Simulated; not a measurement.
Isolated molecules relaxed with PBE0-D4/def2-TZVP; ΔE leaves out vibrations. CCSD(T)/CBS is the MP2 limit (def2-TZVPP, def2-QZVPP) plus CCSD(T) − MP2 in def2-TZVPP, frozen cores. This one scheme is used for every species. Each species was taken in one conformer, which may not be the lowest.

Reaction (formal exchange of groups at the Si–O bond): `CO[SiH2]N[SiH2]F` + CH₄ → `C[SiH2]N[SiH2]F` + CH₃OH

```json
{"species": "`CO[SiH2]N[SiH2]F`", "SCS-MP2/def2-QZVPP energy (Eh)": "-850.69950"}
{"species": "CH₄", "SCS-MP2/def2-QZVPP energy (Eh)": "-40.43589"}
{"species": "`C[SiH2]N[SiH2]F`", "SCS-MP2/def2-QZVPP energy (Eh)": "-775.52972"}
{"species": "CH₃OH", "SCS-MP2/def2-QZVPP energy (Eh)": "-115.56242"}
```

(1) Work out ΔE.

Largest T1 diagnostic among the species: 0.011.

Answers

(1) ΔE = (-775.52972) + (-115.56242) − (-850.69950) − (-40.43589) = 0.04325 Eh = +113.6 kJ/mol. CCSD(T)/CBS gives +108.9 kJ/mol.

In def2-TZVPP, CCSD(T) changes the Hartree–Fock value by −11.2 kJ/mol (the triples alone add −0.8 kJ/mol) and MP2 changes it by −8.9 kJ/mol.

Wall-clock times of runs on species here: CCSD(T)/def2-QZVPP single point (2 runs), 4.8 to 87 s each. They ran on 2 threads (processor not recorded). Development build of the program.
